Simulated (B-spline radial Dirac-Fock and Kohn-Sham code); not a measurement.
Magnetic form factor of the 3d shell of No⁷⁵⁺

System: the No⁷⁵⁺ ion, 1s2 2s2 2p6 3s2 3p6 3d9.

Model: relativistic Hartree-Fock (Dirac-Fock) wave functions, averaged over the configuration. Program: a radial B-spline solver. ⟨j_K⟩ is the integral of the 3d radial density with the spherical Bessel function j_K(4πsr), s = sin θ/λ.

```
s (Å⁻¹)    ⟨j0⟩    ⟨j2⟩    ⟨j4⟩
      0  1.0000  0.0000  0.0000
   0.05  0.9997  0.0001  0.0000
    0.1  0.9988  0.0005  0.0000
   0.15  0.9974  0.0010  0.0000
    0.2  0.9953  0.0019  0.0000
   0.25  0.9927  0.0029  0.0000
    0.3  0.9896  0.0042  0.0000
   0.35  0.9858  0.0057  0.0000
    0.4  0.9815  0.0074  0.0000
   0.45  0.9767  0.0093  0.0000
    0.5  0.9713  0.0114  0.0001
    0.6  0.9589  0.0163  0.0001
    0.7  0.9445  0.0219  0.0002
    0.8  0.9281  0.0283  0.0003
    0.9  0.9099  0.0353  0.0005
      1  0.8900  0.0429  0.0008
    1.1  0.8685  0.0510  0.0012
    1.2  0.8456  0.0595  0.0016
    1.4  0.7959  0.0777  0.0029
    1.6  0.7422  0.0966  0.0047
```

Radial moments of the shell: ⟨r²⟩ = 0.01582, ⟨r⁴⟩ = 0.0004222, ⟨r⁶⟩ = 1.706e-05 in powers of bohr.

Values without a named source are computed, but for edge energies of neutral atoms, which are taken from tables.
